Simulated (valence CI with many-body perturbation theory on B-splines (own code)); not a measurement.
**Hyperfine factors and g values of Rf63+**

Computed by configuration interaction combined with many-body perturbation theory (CI+MBPT): five valence electrons over a frozen Dirac-Fock core [Kr], a basis of 7 s, 7 p, 8 d, 6 f, 4 g, 1 h functions for each j, with the one-electron correlation potential Σ1, the two-electron term Σ2, the three-electron term Σ3, Breit, model QED; selected CI, second order for the rest, scaled by the run's own slope (own B-spline code, finite nucleus).

The last digits are not significant, and no measured levels were compared; by estimate large intervals hold to a few tenths of a per cent, small ones and those within an open d or f shell to about a per cent. Excitations out of the core, of the other parity, are not computed and may begin above about 225 eV (a cautious bound); beyond it only levels of the ground parity were kept, without lifetimes.

A/g_I is the dipole constant over the nuclear g factor μ/I (μ in nuclear magnetons, uniformly magnetised nucleus), B/Q the quadrupole constant per barn. Both hold the static response of the core; the bare values leave it out. Large factors of s and p1/2 electrons are usually good to 5 to 10 %; those of open d and f shells near neutrality can be off by tens of per cent, and small factors of p3/2, d and f electrons come from cancelling terms and can be off by a factor of two or in sign, in half-filled shells by more. B is blank for J = 1/2, where it vanishes, and for nearly pure S terms. Energies count from the lowest level.

Levels are named by their leading jj configuration (3d3/2^4 stands for four electrons in 3d with j = 3/2), which in mixed levels can hold well under half, so a name can repeat and another be missing. Letters in brackets count levels of one name in rising energy.

| Level | E (Ry) | g | A/g_I (MHz) | A/g_I bare | B/Q (MHz/b) | B/Q bare |
| --- | --- | --- | --- | --- | --- | --- |
| (4d3/2^4 4d5/2) J=5/2 | 0.000 | 1.220 | 36900 | 39000 | 84000 | 80400 |
| (4d3/2^3 4d5/2^2) J=5/2 [a] | 7.294 | 1.313 | 18500 | 21400 | 24700 | 23400 |
| (4d3/2^3 4d5/2^2) J=7/2 [a] | 7.809 | 1.169 | 41500 | 43100 | 98200 | 94800 |
| (4d3/2^3 4d5/2^2) J=3/2 [a] | 7.899 | 1.105 | 58100 | 59300 | 74600 | 72000 |
| (4d3/2^3 4d5/2^2) J=11/2 | 7.910 | 1.087 | 57700 | 58700 | -17100 | -17600 |
| (4d3/2^3 4d5/2^2) J=9/2 | 8.155 | 1.125 | 50500 | 51700 | 93900 | 90500 |
| (4d3/2^3 4d5/2^2) J=5/2 [b] | 8.342 | 1.117 | 52400 | 53600 | -10000 | -9530 |
| (4d3/2^3 4d5/2^2) J=7/2 [b] | 8.518 | 1.052 | 64500 | 65200 | -111000 | -107000 |
| (4d3/2^3 4d5/2^2) J=1/2 | 8.576 | 1.687 | -38600 | -32300 |  |  |
| (4d3/2^3 4d5/2^2) J=3/2 [b] | 9.414 | 0.811 | 105000 | 103000 | -107000 | -103000 |
| (4d3/2^2 4d5/2^3) J=5/2 [a] | 15.034 | 1.346 | 8940 | 11900 | 2560 | 2500 |
| (4d3/2^2 4d5/2^3) J=7/2 [a] | 15.470 | 1.208 | 35100 | 37000 | -1430 | -1390 |
| (4d3/2^2 4d5/2^3) J=11/2 | 15.523 | 1.093 | 55500 | 56500 | 630 | 646 |
| (4d3/2^2 4d5/2^3) J=9/2 [a] | 15.595 | 1.141 | 47000 | 48400 | -4040 | -3910 |
| (4d3/2^2 4d5/2^3) J=13/2 | 15.791 | 1.066 | 60600 | 61400 | -18.8 | 15.0 |
| (4d3/2^2 4d5/2^3) J=1/2 [a] | 15.802 | 0.400 | 181000 | 177000 |  |  |
| (4d3/2^2 4d5/2^3) J=3/2 [a] | 15.890 | 1.154 | 45300 | 46800 | 20.3 | -41.2 |
| (4d3/2^2 4d5/2^3) J=5/2 [b] | 15.922 | 1.018 | 69100 | 69500 | -4110 | -3910 |
| (4d3/2^2 4d5/2^3) J=9/2 [b] | 16.198 | 1.100 | 54500 | 55500 | 871 | 847 |
| (4d3/2^2 4d5/2^3) J=7/2 [b] | 16.297 | 0.981 | 76000 | 76000 | -2390 | -2290 |
| (4d3/2^2 4d5/2^3) J=3/2 [b] | 16.364 | 0.866 | 96300 | 95400 | 4690 | 4630 |
| (4d3/2^2 4d5/2^3) J=5/2 [c] | 16.370 | 1.051 | 63100 | 63800 | 3060 | 2890 |
| (4d3/2^2 4d5/2^3) J=1/2 [b] | 16.668 | 1.731 | -57500 | -51300 |  |  |
| (4d3/2^2 4d5/2^3) J=7/2 [c] | 16.704 | 1.025 | 68200 | 68600 | 2090 | 2000 |
| (4d3/2^2 4d5/2^3) J=9/2 [c] | 17.100 | 1.101 | 54200 | 55300 | 11500 | 11200 |
| (4d3/2^2 4d5/2^3) J=3/2 [c] | 17.740 | 1.176 | 41100 | 42700 | -10100 | -9800 |
| (4d3/2^2 4d5/2^3) J=5/2 [d] | 17.979 | 1.174 | 41200 | 42800 | 8790 | 8550 |
| (4d3/2 4d5/2^4) J=5/2 [a] | 23.327 | 1.268 | 21100 | 23400 | -28400 | -26900 |
| (4d3/2 4d5/2^4) J=7/2 [a] | 23.786 | 1.177 | 40800 | 42500 | -103000 | -99900 |
| (4d3/2 4d5/2^4) J=11/2 | 23.891 | 1.075 | 58300 | 59100 | 16800 | 17300 |
| (4d3/2 4d5/2^4) J=3/2 [a] | 23.897 | 1.037 | 61300 | 61700 | -76100 | -73400 |
| (4d3/2 4d5/2^4) J=9/2 | 24.166 | 1.117 | 50900 | 52000 | -102000 | -98500 |
| (4d3/2 4d5/2^4) J=5/2 [b] | 24.370 | 1.108 | 52300 | 53400 | 15300 | 14700 |
| (4d3/2 4d5/2^4) J=7/2 [b] | 24.526 | 1.029 | 66000 | 66400 | 118000 | 114000 |
| (4d3/2 4d5/2^4) J=1/2 | 24.742 | 1.478 | -29700 | -26200 |  |  |
| (4d3/2 4d5/2^4) J=3/2 [b] | 25.540 | 0.841 | 103000 | 102000 | 114000 | 110000 |
| (4d5/2^5) J=5/2 | 32.005 | 1.169 | 39100 | 40600 | -95700 | -91700 |

Time and hardware: the run behind this took 3.8 min (wall time) on one thread of Intel Xeon at 2.3 GHz. The host was shared, so the time is rough.
